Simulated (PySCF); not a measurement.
A species of formula C7H6O3 has this rotational fingerprint, computed with PBE0-D3(BJ)/def2-SVP geometry optimisation, gas phase (PySCF):

```
Rotational constants : A = 2659, B = 1039, C = 750.8 MHz
Dipole components    : |μa| = 2.22 D, |μb| = 1.09 D, |μc| = 0.00 D
Inertial defect      : -3.21 u·Å²
κ                    : -0.70
```

**Question.** Which candidate fits, each taken in the one conformer that was computed?
A. `[O:1]=[CH:2][O:3][c:4]1[cH:5][cH:6][c:7]([OH:8])[cH:9][cH:10]1` with O1–C2–O3–C4 0°, C2–O3–C4–C5 -2°, C6–C7–O8–H 1°
B. `[CH3:1][O:2][C:3]1=[CH:4][C:5](=[O:6])[CH:7]=[CH:8][C:9]1=[O:10]` with C1–O2–C3–C4 179°
C. `[O:1]=[C:2]([OH:3])[c:4]1[cH:5][cH:6][cH:7][c:8]([OH:9])[cH:10]1` with O1–C2–O3–H 0°, O1–C2–C4–C5 -179°, C7–C8–O9–H 180°

**Answer.** B. It is COC1=CC(=O)C=CC1=O, an asymmetric top, point group Cs. The candidates at the same level (rigid rotor, commonest isotopes):

```csv
SMILES,A (MHz),B (MHz),C (MHz),μa (D),μb (D),μc (D),Δ (u·Å²),point group,rotor
COC1=CC(=O)C=CC1=O,2659,1039,750.8,2.22,1.09,0.00,-3.21,Cs,asymmetric top
O=C(O)c1cccc(O)c1,2706,947.9,702.0,0.02,0.56,0.00,-0.03,Cs,asymmetric top
O=COc1ccc(O)cc1,4012,773.0,648.2,1.03,0.07,0.01,-0.06,–,near-prolate asymmetric top
```

`O=C(O)c1cccc(O)c1` has B 9 % too low; `O=COc1ccc(O)cc1` has A 51 % too high. In the right answer the mirror of this Cs structure is the ab plane, so μc vanishes by symmetry (the 0.01 D computed is a residue). No structure here is proved a minimum.

Time and hardware: 3 timed runs behind this (PBE0-D3(BJ)/def2-SVP geometry optimisation; inputs of 16 atoms) took 2.5 to 3.4 min of wall time each, on one thread of Arm Neoverse V1 (where recorded). Some hosts were shared, so the times are rough.
